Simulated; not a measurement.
`[CH2][SiH](O)F`• → `C[SiH]([O])F`•  (isomerisation)

Calculated with an electronic-structure code (gas phase, PBE0-D4/def2-TZVP geometries, no zero-point term in ΔE). CBS: MP2 limit from def2 TZ/QZ plus the TZ coupled-cluster correction, frozen cores. This one scheme is used for every species. DFT in def2-TZVPP. No spin–orbit coupling; open shells (•) take unrestricted orbitals. Each species was taken in one conformer, which may not be the lowest.

Task: Is it downhill or uphill in electronic energy at CCSD(T)/CBS, and by how much? (Estimate.)

Result: the program gave: Uphill: ΔE = +0.83 eV.

Task: What do these levels give: PBE-D4, ωB97M-V, RPA@PBE/def2-TZVPP, MP2/def2-TZVPP, MP2/CBS(def2), CCSD/CBS(def2)? (Best estimate.)

Result: Computed: PBE-D4 0.59, ωB97M-V 0.69, RPA@PBE/def2-TZVPP 0.65, MP2/def2-TZVPP 0.99, MP2/CBS(def2) 1.06, CCSD/CBS(def2) 0.82 eV.

Largest T1 diagnostic among the species: 0.017.

From PBE to PBE0 (25 % exact exchange), in def2-TZVPP and without D4, ΔE moves by +0.08 eV. Leaving LDA and LC-ωPBE aside and taking each functional with its dispersion term where it has one, the values, not all of them listed here, spread over 0.23 eV, from BLYP-D4 to PBE-QIDH. LDA lies +0.10 eV from PBE without D4. At CCSD(T), def2-SVP lies −0.19 eV from the extrapolated value and def2-TZVPP −0.07 eV.

Wall times of runs on species here (8 atoms): BLYP-D4/def2-TZVPP single point (2 runs), 0.9 to 5.5 s each; CCSD(T)/def2-SVP single point (2 runs), 2.3 to 13 s each; wB97M-V/def2-TZVPP single point (2 runs), 4 to 31 s each; PBE0-D4/def2-TZVP vibrational analysis (2 runs), 34 s to 2 min each. They ran on 2 to 4 threads of AMD EPYC 7R13 or Intel Xeon Platinum 8581C. The hosts were shared, and the program was a development build.
